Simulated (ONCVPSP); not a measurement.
# How hard is this U (Z = 92) ONCV potential?

U (Z = 92), optimised norm-conserving Vanderbilt (ONCV), made with ONCVPSP 4.0.1 (revPBE, scalar-relativistic). Core [Xe] 4f14 5d10, reference 5f3 6s2 6p6 6d1 7s2. Waves: 6s+7s: rc 2.35 bohr, ncon 4, nbas 7, qcut 5.2 1/bohr, 2 projectors; 6p: rc 2.05 bohr, ncon 4, nbas 9, qcut 3.5 1/bohr, 2 projectors, debl 3.2 Ha; 6d: rc 3.10 bohr, ncon 4, nbas 8, qcut 3.7 1/bohr, 1 projector; 5f: rc 1.40 bohr, ncon 4, nbas 7, qcut 7.3 1/bohr, local. Local part: the f channel. Core correction: Teter function, parameters optimised by the program.

Question: For each optimised wave give the share of its norm inside rc, the residual kinetic energy above qcut (Ha) and the cutoffs (Ha) for errors of 10, 1, 0.1 and 0.01 mHa per electron.

Answer:

```csv
wave,norm inside rc,residual KE,10 mHa,1 mHa,0.1 mHa,0.01 mHa
6s,0.956,4.4e-06,7.3,9.7,11.4,13.4
7s,0.075,7.6e-06,6.1,9.2,11.4,13.9
6p,0.691,5.3e-03,3.9,37.2,63.8,81.6
p projector 2,0.119,2.7e-02,8.8,31.5,75.2,85.0
6d,0.533,6.5e-06,3.4,4.7,5.7,7.1
5f,0.545,6.2e-02,59.9,98.8,116.0,175.2
```

The occupied waves need 99 Ha and 116 Ha for 1 and 0.1 mHa. Note: ghosts flagged at negative energy: s at -392.6 eV, p at -30.2 eV; GHOST(+) flagged for d at 9.4 eV. A true bound ghost makes a file unfit for plane-wave use. 2 of 4 tests not solved or not reliable.

Timing: the ONCVPSP run behind this took 13 s of wall time on one thread (processor not recorded).
